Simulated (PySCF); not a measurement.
Job file and geometry (Å, from GFN2-xTB) of a spin–spin coupling run on SMILES O(C)C[BH2-][NH3+], C₂H₁₀BNO, B3LYP/pcJ-1 indirect spin-spin coupling, non-relativistic, gas phase (PySCF 2.14.0, density-fitted response routines); density fitting, a coarse starting grid and PySCF grid level 2 are the driver's defaults:

```
$ OMP_NUM_THREADS=1 python probes_run.py task.json out

{"job": {"kind": "j", "xc": "B3LYP", "basis": "pcJ-1"}, "charge": 0, "multiplicity": 1}
C      2.549682     0.242661     0.540246
O      1.510387    -0.047559    -0.346237
C      0.225230     0.055189     0.244459
B     -0.941736    -0.296919    -0.849453
N     -2.353893    -0.130597    -0.007648
H      2.553798    -0.447085     1.398119
H      2.474770     1.269863     0.928868
H      3.483351     0.134986    -0.010862
H      0.108946     1.078302     0.654847
H      0.186534    -0.623805     1.119735
H     -0.998131     0.491491    -1.734598
H     -0.910969    -1.427138    -1.210047
H     -2.417039     0.821980     0.334114
H     -3.130776    -0.334777    -0.625459
H     -2.344568    -0.778604     0.772212
```

Task: What does the program print?

Result: 
```
coarse grid: 11608 points
cycle   1  E = -236.9094389678  dE =  3.062e-01  |g| = 6.980e-01  |ddm| = 2.713e+00
cycle   2  E = -236.7692362470  dE =  1.402e-01  |g| = 1.113e+00  |ddm| = 1.989e+00
cycle   3  E = -237.0206125694  dE = -2.514e-01  |g| = 1.418e-01  |ddm| = 1.384e+00
cycle   4  E = -237.0240876628  dE = -3.475e-03  |g| = 5.023e-02  |ddm| = 1.275e-01
cycle   5  E = -237.0246761299  dE = -5.885e-04  |g| = 1.115e-02  |ddm| = 4.538e-02
cycle   6  E = -237.0247009684  dE = -2.484e-05  |g| = 3.582e-03  |ddm| = 9.820e-03
cycle   7  E = -237.0247037106  dE = -2.742e-06  |g| = 4.269e-04  |ddm| = 2.347e-03
final grid: 109544 points
cycle   8  E = -237.0682911734  dE = -1.216e-04  |g| = 7.670e-03  |ddm| = 2.002e-02
cycle   9  E = -237.0682827423  dE =  8.431e-06  |g| = 1.008e-02  |ddm| = 1.037e-02
cycle  10  E = -237.0683025578  dE = -1.982e-05  |g| = 1.076e-03  |ddm| = 5.831e-03
cycle  11  E = -237.0683026868  dE = -1.289e-07  |g| = 6.931e-04  |ddm| = 1.473e-03
cycle  12  E = -237.0683027800  dE = -9.322e-08  |g| = 6.951e-05  |ddm| = 5.850e-04
cycle  13  E = -237.0683027809  dE = -8.877e-10  |g| = 2.142e-05  |ddm| = 4.931e-05
converged SCF energy = -237.0683027809

Indirect spin-spin couplings (Hz)
  i      j    bonds     total        FC       PSO       DSO        SD
  0 C    1 O    1     26.187    25.890     0.395    -0.099         -
  0 C    2 C    2     -4.217    -3.704    -0.461    -0.052         -
  0 C    3 B    3      6.788     6.740     0.125    -0.106     0.029
  0 C    4 N    4     -0.153    -0.155    -0.020     0.020     0.002
  0 C    5 H    1    140.427   139.325     0.343     0.759         -
  0 C    6 H    1    140.433   139.332     0.343     0.759         -
  0 C    7 H    1    146.514   145.483     0.318     0.714         -
  0 C    8 H    3      3.250     3.310    -0.038    -0.022         -
  0 C    9 H    3      3.237     3.298    -0.038    -0.022         -
  0 C   10 H    4     -0.418    -0.413     0.267    -0.272         -
  0 C   11 H    4     -0.418    -0.413     0.267    -0.272         -
  0 C   13 H    5      0.196     0.203     0.276    -0.283         -
  1 O    2 C    1     28.223    28.344    -0.007    -0.115         -
  1 O    3 B    2    -11.621   -11.742     0.102    -0.021     0.040
  1 O    4 N    3      2.436     2.519    -0.080    -0.010     0.007
  1 O    5 H    2     -3.316    -2.682    -0.813     0.178         -
  1 O    6 H    2     -3.315    -2.681    -0.813     0.178         -
  1 O    7 H    2    -13.272   -12.684    -0.696     0.108         -
  1 O    8 H    2     -3.282    -2.505    -0.887     0.110         -
  1 O    9 H    2     -3.282    -2.505    -0.887     0.110         -
  1 O   10 H    3     -0.891    -0.823    -0.036    -0.032         -
  1 O   11 H    3     -0.887    -0.819    -0.036    -0.032         -
  1 O   12 H    4      0.258     0.238    -0.085     0.105         -
  1 O   13 H    4     -0.857    -0.888    -0.131     0.161         -
  1 O   14 H    4      0.259     0.238    -0.085     0.106         -
  2 C    3 B    1     55.977    55.372    -0.477     0.250     0.833
  2 C    4 N    2     -3.356    -3.479     0.112    -0.019     0.031
  2 C    5 H    3      2.431     2.482     0.010    -0.061         -
  2 C    6 H    3      2.438     2.489     0.010    -0.060         -
  2 C    7 H    3     11.565    11.657     0.540    -0.633         -
  2 C    8 H    1    124.265   122.832     0.469     0.965         -
  2 C    9 H    1    124.268   122.835     0.469     0.964         -
  2 C   10 H    2     -3.068    -3.015    -0.086     0.033         -
  2 C   11 H    2     -3.057    -3.004    -0.086     0.033         -
  2 C   12 H    3      1.454     1.422    -0.113     0.145         -
  2 C   13 H    3      9.806     9.790     0.425    -0.409         -
  2 C   14 H    3      1.453     1.421    -0.113     0.145         -
  3 B    4 N    1     -1.810    -1.134    -0.116    -0.074    -0.486
  3 B    5 H    4     -0.310    -0.309     0.278    -0.302     0.023
  3 B    6 H    4     -0.310    -0.309     0.278    -0.302     0.023
  3 B    7 H    4      0.632     0.645     0.354    -0.371     0.004
  3 B    8 H    2     -3.861    -3.880     0.083    -0.144     0.080
  3 B    9 H    2     -3.863    -3.882     0.083    -0.143     0.080
  3 B   10 H    1    109.292   109.032    -0.803     0.883     0.180
  3 B   11 H    1    109.303   109.042    -0.803     0.883     0.180
  3 B   12 H    2     -2.611    -2.681     0.364    -0.361     0.067
  3 B   13 H    2     -2.260    -2.282     0.331    -0.385     0.077
  3 B   14 H    2     -2.612    -2.682     0.364    -0.361     0.067
  4 N    7 H    5     -0.171    -0.174    -0.086     0.091    -0.003
  4 N    8 H    3     -0.701    -0.714     0.019    -0.026     0.021
  4 N    9 H    3     -0.696    -0.710     0.019    -0.026     0.021
  4 N   10 H    2     -3.432    -3.419    -0.019     0.015    -0.010
  4 N   11 H    2     -3.430    -3.416    -0.019     0.015    -0.010
  4 N   12 H    1    -74.910   -72.438    -2.187    -0.198    -0.087
  4 N   13 H    1    -77.226   -74.774    -2.168    -0.185    -0.098
  4 N   14 H    1    -74.915   -72.442    -2.187    -0.198    -0.087
  5 H    6 H    2     -8.681    -8.701     2.417    -2.397         -
  5 H    7 H    2    -11.043   -11.017     2.607    -2.633         -
  5 H    8 H    4      0.625     0.735     0.555    -0.666         -
  6 H    7 H    2    -11.040   -11.015     2.607    -2.632         -
  6 H    9 H    4      0.625     0.735     0.556    -0.667         -
  7 H    8 H    4     -0.535    -0.370     1.714    -1.878         -
  7 H    9 H    4     -0.537    -0.372     1.714    -1.879         -
  7 H   13 H    6      0.158     0.224     0.931    -0.997         -
  8 H    9 H    2     -8.731    -8.869     1.726    -1.588         -
  8 H   10 H    3      4.493     4.523     0.122    -0.152         -
  8 H   11 H    3      8.751     8.864     1.908    -2.020         -
  8 H   13 H    4     -0.429    -0.355     1.625    -1.699         -
  8 H   14 H    4     -0.270    -0.196     0.292    -0.366         -
  9 H   10 H    3      8.747     8.860     1.908    -2.021         -
  9 H   11 H    3      4.499     4.529     0.121    -0.151         -
  9 H   12 H    4     -0.271    -0.197     0.294    -0.368         -
  9 H   13 H    4     -0.430    -0.356     1.625    -1.699         -
 10 H   11 H    2     -6.000    -6.018     1.316    -1.298         -
 10 H   12 H    3      2.190     2.293     0.223    -0.327         -
 10 H   13 H    3      1.782     1.913     0.291    -0.423         -
 10 H   14 H    3     12.472    12.587     2.597    -2.712         -
 11 H   12 H    3     12.467    12.582     2.597    -2.712         -
 11 H   13 H    3      1.782     1.914     0.291    -0.423         -
 11 H   14 H    3      2.187     2.290     0.225    -0.328         -
 12 H   13 H    2     -9.766    -9.910     5.288    -5.143         -
 12 H   14 H    2     -9.600    -9.764     5.161    -4.997         -
 13 H   14 H    2     -9.755    -9.900     5.289    -5.145         -
```

Size and cost of the density-fitted run: 235 basis functions, 64 s wall time on 1 thread of an Arm Neoverse N1, shared host; peak memory 0.94 GiB.
